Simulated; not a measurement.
Neutral thallium, 81 electrons, occupied as [Hg] 6p1 (the NIST ground configuration).

Method: Dirac Kohn-Sham, LDA (Slater exchange, VWN5 correlation), spin-unpolarised, spherical densities, finite nucleus; open shells fill j = l - 1/2 first; Fermi nuclear charge, rms radius 5.4759 fm; computed with a radial shooting solver on a logarithmic mesh with Libxc functionals.

Energy parts (hartree):
part                       energy
total                 -20272.5863
kinetic                23463.4614
electron-nucleus      -51217.9393
Hartree                 7852.6833
exchange-correlation    -370.7917

Orbitals (lengths in bohr, moments of r in powers of bohr; <r^-3> diverges for s and p1/2; r(max) is where P^2 peaks):
1s1/2: occ. 2; eigenvalue (hartree) -3137.098; <r^4> 3.770e-07; <1/r> 99.28; r(max) 0.01004
2s1/2: occ. 2; eigenvalue (hartree) -558.1709; <r^4> 0.00005430; <1/r> 24.51; r(max) 0.05841
2p1/2: occ. 2; eigenvalue (hartree) -536.1724; <r^4> 0.00003204; <1/r> 24.48; r(max) 0.04280
2p3/2: occ. 4; eigenvalue (hartree) -460.3506; <r^4> 0.00005097; <1/r> 19.68; <r^-3> 22380; r(max) 0.05040
3s1/2: occ. 2; eigenvalue (hartree) -133.1884; <r^4> 0.001967; <1/r> 8.989; r(max) 0.1644
3p1/2: occ. 2; eigenvalue (hartree) -123.1927; <r^4> 0.001704; <1/r> 8.909; r(max) 0.1531
3p3/2: occ. 4; eigenvalue (hartree) -106.3404; <r^4> 0.002398; <1/r> 7.654; <r^-3> 5255; r(max) 0.1685
3d3/2: occ. 4; eigenvalue (hartree) -89.70135; <r^4> 0.001577; <1/r> 7.556; <r^-3> 921.6; r(max) 0.1309
3d5/2: occ. 6; eigenvalue (hartree) -86.09888; <r^4> 0.001747; <1/r> 7.275; <r^-3> 756.3; r(max) 0.1351
4s1/2: occ. 2; eigenvalue (hartree) -29.67886; <r^4> 0.04349; <1/r> 3.817; r(max) 0.3696
4p1/2: occ. 2; eigenvalue (hartree) -25.36411; <r^4> 0.04598; <1/r> 3.710; r(max) 0.3672
4p3/2: occ. 4; eigenvalue (hartree) -21.25755; <r^4> 0.06399; <1/r> 3.272; <r^-3> 1284; r(max) 0.3987
4d3/2: occ. 4; eigenvalue (hartree) -14.17980; <r^4> 0.07466; <1/r> 3.075; <r^-3> 203.6; r(max) 0.3903
4d5/2: occ. 6; eigenvalue (hartree) -13.41344; <r^4> 0.08242; <1/r> 2.975; <r^-3> 163.2; r(max) 0.3999
5s1/2: occ. 2; eigenvalue (hartree) -4.78767; <r^4> 1.077; <1/r> 1.575; r(max) 0.8082
4f5/2: occ. 6; eigenvalue (hartree) -4.26556; <r^4> 0.1337; <1/r> 2.625; <r^-3> 35.26; r(max) 0.3552
4f7/2: occ. 8; eigenvalue (hartree) -4.09638; <r^4> 0.1415; <1/r> 2.587; <r^-3> 33.43; r(max) 0.3597
5p1/2: occ. 2; eigenvalue (hartree) -3.33164; <r^4> 1.491; <1/r> 1.451; r(max) 0.8488
5p3/2: occ. 4; eigenvalue (hartree) -2.58034; <r^4> 2.221; <1/r> 1.288; <r^-3> 230.7; r(max) 0.9275
5d3/2: occ. 4; eigenvalue (hartree) -0.60326; <r^4> 8.710; <1/r> 0.9731; <r^-3> 22.34; r(max) 1.096
5d5/2: occ. 6; eigenvalue (hartree) -0.52207; <r^4> 10.59; <1/r> 0.9312; <r^-3> 17.17; r(max) 1.132
6s1/2: occ. 2; eigenvalue (hartree) -0.34514; <r^4> 81.58; <1/r> 0.5155; r(max) 2.078
6p1/2: occ. 1; eigenvalue (hartree) -0.11279; <r^4> 345.4; <1/r> 0.3767; r(max) 2.624
6p3/2: occ. 0; eigenvalue (hartree) -0.07443; <r^4> 686.6; <1/r> 0.3173; <r^-3> 10.63; r(max) 3.063
7s1/2: occ. 0; eigenvalue (hartree) -0.01069; <r^4> 22800; <1/r> 0.1338; r(max) 7.419

The highest occupied level is 6p1/2 at -3.069 eV. Summed over all electrons, <r^2> = 67.52 bohr^2, which gives a Langevin (diamagnetic) susceptibility term of -53.5 x 10^-6 cm^3/mol. The electron density at the nucleus is 2.512e+06 e/bohr^3.

Time and hardware: the run behind this needed 0.18 s (wall time) on one thread (processor not recorded).
